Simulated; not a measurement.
Geometry optimisation, UKS B3LYP/STO-3G.

Input file:

```yaml
crystal:
  periodic: [false, false, false]
  atoms:
    - { symbol: C, position_ang: [-2.2613, -0.2808, 0.2606] }
    - { symbol: C, position_ang: [-1.1108, -0.115, 0.8183] }
    - { symbol: F, position_ang: [-1.0551, -0.0949, 2.162] }
    - { symbol: B, position_ang: [0.2927, 0.0271, -0.0304] }
    - { symbol: C, position_ang: [0.2009, -0.0012, -1.6389] }
    - { symbol: Si, position_ang: [1.9213, 0.208, 0.8989] }
    - { symbol: H, position_ang: [1.20646, 0.25106, -0.72595] }
    - { symbol: H, position_ang: [-3.1574, -0.3044, 0.8626] }
    - { symbol: H, position_ang: [1.2321, 0.1241, -1.9811] }
    - { symbol: H, position_ang: [-0.4132, 0.8542, -1.9669] }
    - { symbol: H, position_ang: [-0.2446, -0.9497, -1.9597] }
    - { symbol: H, position_ang: [1.9147, 1.4084, 1.7545] }
    - { symbol: H, position_ang: [2.0863, -0.9616, 1.7346] }
    - { symbol: H, position_ang: [2.9889, 0.3084, -0.0602] }
magnetization:
  spin_polarized: true
basis:
  gaussian: { orbitals: STO-3G }
hamiltonian:
  xc: b3lyp
relax:
  f_tol: 0.02
  max_steps: 50
```

Launched with:

```bash
$ dft run input.yaml --threads 1 --pin off --max-ram 2048MiB --backend cpu --events-out ev --progress --plain --runs-dir out
```

**Question.** Where does it end, and by what steps?

**Answer.** The run ended unconverged. Limits of this set-up: minimal basis. After 49 steps the energy has fallen by 9.562 eV; H9 moved furthest, 1.83 Å. Parted: C2–B4, B4–Si6. Joined: C1–B4, C2–Si6.

```tsv
step	energy less start (eV)	largest force component (eV/Å)	accepted
0	0.0000	5.824	yes
2	-1.9949	1.927	yes
4	-3.2770	2.370	yes
6	-4.1494	1.410	yes
8	-4.6457	1.711	yes
10	-4.9183	0.979	yes
12	-5.1109	0.865	yes
14	-5.1607	0.548	yes
16	-5.2427	0.826	yes
18	-5.5013	1.626	yes
20	-5.9764	0.914	yes
22	-6.1182	1.131	yes
24	-6.2397	2.122	yes
26	-6.4571	0.859	yes
28	-6.6794	0.537	yes
30	-6.8745	0.959	yes
32	-7.4736	2.359	yes
34	-8.5843	1.364	yes
36	-9.0172	0.794	yes
38	-9.1990	0.367	yes
40	-9.3373	0.655	yes
42	-9.4691	0.287	yes
44	-9.5236	0.180	yes
46	-9.5381	0.219	yes
48	-9.5521	0.356	yes
49	-9.5617	0.122	yes
```

```xyz
14
Properties=species:S:1:pos:R:3
C -0.626 -0.222 0.264
C -0.118 -0.005 1.526
F -0.949 -0.198 2.602
B 0.168 -0.072 -1.024
C -0.480 -0.302 -2.446
Si 1.646 0.538 1.996
H 1.294 0.256 -0.973
H -1.683 -0.532 0.232
H 0.192 -0.860 -3.120
H -0.641 0.682 -2.928
H -1.453 -0.815 -2.417
H 1.575 1.141 3.310
H 2.501 -0.631 2.056
H 2.174 1.495 1.050
```

Run time: 2.6 min on 1 thread of Intel(R) Xeon(R) 6975P-C (Granite Rapids), with other jobs on the host, peak memory 0.2 GiB.
